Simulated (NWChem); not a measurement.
System: C$_{3}$H$_{5}$FO; SMILES F[C@@H]1[C@@H](O)C1

NWChem input:

```
start job
memory heap 200 mb stack 900 mb global 1100 mb
geometry units angstroms noautoz
  O      0.561720    -1.763383     0.149368
  C      0.106847    -0.594607    -0.428535
  C     -1.203832     0.021639     0.013459
  C      0.102904     0.614898     0.424743
  F      0.477104     1.796178    -0.122992
  H      0.061315    -2.495308    -0.227211
  H      0.385683    -0.420334    -1.477947
  H     -1.784063    -0.496207     0.781852
  H     -1.784171     0.559281    -0.740906
  H      0.430139     0.501230     1.463626
end
basis spherical
  * library def2-svp
end
dft
  xc r2scan
  iterations 150
  mulliken
end
task dft energy
```

Parts of the log:

```
             Northwest Computational Chemistry Package (NWChem) 7.3.0
             --------------------------------------------------------

 C1  symmetry detected

                             Geometry "geometry" -> ""
                             -------------------------

 Output coordinates in angstroms (scale by  1.889725989 to convert to a.u.)

  No.       Tag          Charge          X              Y              Z
 ---- ---------------- ---------- -------------- -------------- --------------
    1 O                    8.0000     0.55312318    -1.76531109     0.13478789
    2 C                    6.0000     0.10220611    -0.58986751    -0.43259633
    3 C                    6.0000    -1.20707668     0.02606880     0.01394406
    4 C                    6.0000     0.10100461     0.61163286     0.43192474
    5 F                    9.0000     0.47916512     1.79686809    -0.10442754
    6 H                    1.0000     0.05093151    -2.49222191    -0.24905492
    7 H                    1.0000     0.38252640    -0.40663253    -1.48008457
    8 H                    1.0000    -1.78953335    -0.49721822     0.77694814
    9 H                    1.0000    -1.78513973     0.57242217    -0.73589587
   10 H                    1.0000     0.42693940     0.48732152     1.46999711

 Effective nuclear repulsion energy (a.u.)     180.2799391588

                                 NWChem DFT Module
                                 -----------------

 Summary of "ao basis" -> "ao basis" (spherical)
 ------------------------------------------------------------------------------
       Tag                 Description            Shells   Functions and Types
 ---------------- ------------------------------  ------  ---------------------
 O                          def2-svp                 6       14   3s2p1d
 C                          def2-svp                 6       14   3s2p1d
 F                          def2-svp                 6       14   3s2p1d
 H                          def2-svp                 3        5   2s1p

            General Information
            -------------------
          SCF calculation type: DFT
          Wavefunction type:  closed shell.
          No. of atoms     :    10
          No. of electrons :    40
           Alpha electrons :    20
            Beta electrons :    20
          Charge           :     0
          Spin multiplicity:     1
          Use of symmetry is: off; symmetry adaption is: off
          Maximum number of iterations: 150
          AO basis - number of functions:    95
                     number of shells:    45
          Convergence on energy requested:  1.00D-06
          Convergence on density requested:  1.00D-05
          Convergence on gradient requested:  5.00D-04

              XC Information
              --------------
                      r^2SCAN Method XC Functional
               r^2SCAN metaGGA Exchange Functional  1.000
                     r^2SCAN Correlation Potential  1.000

             Grid Information
             ----------------
          Grid used for XC integration:  medium
          Radial quadrature: Mura-Knowles
          Angular quadrature: Lebedev.
          Tag              B.-S. Rad. Rad. Pts. Rad. Cut. Ang. Pts.
          ---              ---------- --------- --------- ---------
          O                   0.60       49          10.0       434
          C                   0.70       49          10.0       434
          F                   0.50       49          11.0       434
          H                   0.35       45          10.0       434
          Grid pruning is: on
          Number of quadrature shells:   470
          Spatial weights used:  Erf1

      Superposition of Atomic Density Guess
      -------------------------------------

 Sum of atomic energies:        -289.35449186

      Non-variational initial energy
      ------------------------------

 Total energy =    -292.164509
 1-e energy   =    -753.605626
 2-e energy   =     281.161178
 HOMO         =      -0.303841
 LUMO         =       0.093143

     ---------------------------------------------
      Total Density - Mulliken Population Analysis
     ---------------------------------------------

    Atom       Charge   Shell Charges
 -----------   ------   -------------------------------------------------------
    1 O    8     8.56   1.99  1.10  0.63  3.01  1.82  0.01
    2 C    6     5.87   1.99  0.92  0.28  1.85  0.76  0.07
    3 C    6     6.29   1.99  0.97  0.25  2.07  0.97  0.03
    4 C    6     5.65   1.99  0.91  0.29  1.76  0.62  0.08
    5 F    9     9.40   1.99  1.14  0.77  3.45  2.05  0.00
    6 H    1     0.67   0.54  0.07  0.06
    7 H    1     0.91   0.68  0.21  0.02
    8 H    1     0.87   0.66  0.19  0.02
    9 H    1     0.87   0.66  0.19  0.03
   10 H    1     0.92   0.68  0.21  0.02

   convergence    iter        energy       DeltaE   RMS-Dens  Diis-err
 ---------------- ----- ----------------- --------- --------- ---------
 d= 0,ls=0.0,diis     1   -291.8894272348 -4.72D+02  1.66D-02  6.95D-01
 d= 0,ls=0.0,diis     2   -291.8589759936  3.05D-02  9.94D-03  1.15D+00
 d= 0,ls=0.0,diis     3   -291.9627997432 -1.04D-01  1.57D-03  4.78D-02
 d= 0,ls=0.0,diis     4   -291.9666901389 -3.89D-03  5.78D-04  2.60D-03
 d= 0,ls=0.0,diis     5   -291.9669076172 -2.17D-04  2.21D-04  5.03D-04
  Resetting Diis
 d= 0,ls=0.0,diis     6   -291.9669712336 -6.36D-05  1.78D-05  1.83D-06
 d= 0,ls=0.0,diis     7   -291.9669714450 -2.11D-07  6.92D-06  1.13D-07

         Total DFT energy =     -291.966971445043
      One electron energy =     -757.292811452259
           Coulomb energy =      322.103697588175
    Exchange-Corr. energy =      -37.057796739744
 Nuclear repulsion energy =      180.279939158785

 Numeric. integr. density =       39.999993514565

                       DFT Final Molecular Orbital Analysis
                       ------------------------------------

[...]
```

Level: r2SCAN/def2-SVP. All runs use the structure optimised with PBE0/def2-SVP.
